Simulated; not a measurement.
Values are calculated unless marked as measured or tabulated.
Species: Fm. Configuration: [Rn] 5f12 7s2.

Code: a radial shooting solver on a logarithmic mesh with Libxc functionals. Model: Dirac Kohn-Sham, LDA (Slater exchange, Perdew-Zunger correlation), spin-unpolarised, spherical densities, finite nucleus; open shells fill j = l - 1/2 first; Fermi nuclear charge, rms radius 5.89 fm (estimated from 0.836 A^(1/3) + 0.57 fm).

Energy parts (hartree):
part                       energy
total                 -34864.3654
kinetic                44851.5849
electron-nucleus      -92032.1229
Hartree                12860.0933
exchange-correlation    -543.9207

Orbitals (lengths in bohr, moments of r in powers of bohr; <r^-3> diverges for s and p1/2; r(max) is where P^2 peaks):
orbital  occ.  eigenvalue (hartree)      <r>    r(max)   <1/r>  <r^-3>
1s1/2       2             -5219.703  0.01202  0.006928   143.3       -
2s1/2       2             -1007.217  0.04951   0.04257   36.99       -
2p1/2       2             -975.9189  0.03952   0.02952   37.08       -
2p3/2       4             -761.3006  0.05090   0.03956   25.11   48030
3s1/2       2             -260.7626   0.1295    0.1208   13.31       -
3p1/2       2             -246.0449   0.1209    0.1111   13.25       -
3p3/2       4             -195.5299   0.1412    0.1308   10.07   12360
3d3/2       4             -172.2059   0.1211   0.09981   9.976    2220
3d5/2       6             -162.4906   0.1270    0.1049   9.395    1619
4s1/2       2             -69.44023   0.2794    0.2677   5.715       -
4p1/2       2             -62.56019   0.2761    0.2627   5.614       -
4p3/2       4             -48.83826   0.3150    0.3000   4.520    3414
4d3/2       4             -37.92434   0.3086    0.2865   4.350   586.5
4d5/2       6             -35.48731   0.3197    0.2969   4.145   414.7
4f5/2       6             -21.08988   0.3023    0.2474   3.908   107.6
4f7/2       8             -20.41283   0.3076    0.2518   3.831   99.50
5s1/2       2             -15.92802   0.5672    0.5441   2.601       -
5p1/2       2             -13.07139   0.5837    0.5546   2.491       -
5p3/2       4              -9.49530   0.6658    0.6291   2.069   883.5
5d3/2       4              -5.30501   0.7279    0.6657   1.850   130.0
5d5/2       6              -4.77669   0.7562    0.6892   1.766   89.98
5f5/2       6              -0.22172    1.106    0.8185   1.227   12.13
5f7/2       6              -0.14983    1.158    0.8366   1.181   10.70
6s1/2       2              -2.19196    1.256     1.142   1.075       -
6p1/2       2              -1.34427    1.403     1.237  0.9509       -
6p3/2       4              -0.80552    1.700     1.462  0.7605   120.7
7s1/2       2              -0.15674    3.803     3.167  0.3293       -

The highest occupied level is 5f7/2 at -4.077 eV. Summed over all electrons, <r^2> = 87.18 bohr^2, which gives a Langevin (diamagnetic) susceptibility term of -69 x 10^-6 cm^3/mol. For comparison, the ionisation energy in NIST's Atomic Spectra Database is 6.5 eV (semi-empirical). In exact Kohn-Sham theory the highest level is minus the ionisation energy, but local and semilocal functionals leave it too shallow, through self-interaction and a potential that decays too fast; potentials with the right tail come closer. The electron density at the nucleus is 1.212e+07 e/bohr^3.

Beside tabulated values, note that spin-unpolarised runs miss the spin-polarisation part of the exchange energy of open shells.

Run time: the run behind this took 0.14 s of wall time on one thread (processor not recorded).
